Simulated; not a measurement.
Reactions of CH$_{6}$Al$_{2}$ (`[AlH2][CH2][AlH2]`).

Program: an electronic-structure code. Geometries: PBE0-D4/def2-TZVP. ΔE: electronic, gas phase. CCSD(T)/CBS is the MP2 limit (def2-TZVPP, def2-QZVPP) plus CCSD(T) − MP2 in def2-TZVPP, frozen cores. This one scheme is used for every species. Double bonds are as drawn, so ΔE can hold a change between cis and trans. Elements past krypton have def2 core potentials. For Sn outer-core shells are correlated without core-valence functions, which leaves a few kJ/mol of doubt a bond. One conformer a species, not always the lowest.

(1) Order these by ΔE at CCSD(T)/CBS, lowest first. (An estimate is asked.)
A. `[AlH2][CH2][AlH2]` + `C=C=N` → `C=C=[N][AlH2]` + `[CH3][AlH2]`
B. `[AlH2][CH2][AlH2]` + `OC[SiH](F)F` → `F[SiH](F)C[O][AlH2]` + `[CH3][AlH2]`
C. `[AlH2][CH2][AlH2]` + `C[Si](O)(F)F` → `C[Si](F)(F)[O][AlH2]` + `[CH3][AlH2]`
D. `[AlH2][CH2][AlH2]` + `[CH2]1[NH][AlH]1` → `[AlH2][N]1[CH2][AlH]1` + `[CH3][AlH2]`
E. `[AlH2][CH2][AlH2]` + `F/C=C/F` → `F/C=[C](\F)[AlH2]` + `[CH3][AlH2]`
F. `[AlH2][CH2][AlH2]` + `[SH][SnH3]` → `[AlH2][S][SnH3]` + `[CH3][AlH2]`

Largest T1 diagnostic: 0.015, for `[CH2]1[NH][AlH]1`.

## Answers

(1) C (-1.45 eV), B (-1.20 eV), F (-1.10 eV), A (-0.98 eV), D (-0.85 eV), E (+0.04 eV).

Wall-clock times of runs on species here (6 to 11 atoms): PBE0-D4/def2-TZVPP single point (14 runs), 0.6 to 4.5 s each; CCSD(T)/def2-QZVPP single point (2 runs), 54 s to 6.2 min each. They ran on 2 to 4 threads of various AMD EPYC, Arm Neoverse and Intel Xeon processors (where recorded). Some hosts were shared, so the times are rough. The program was a development build.
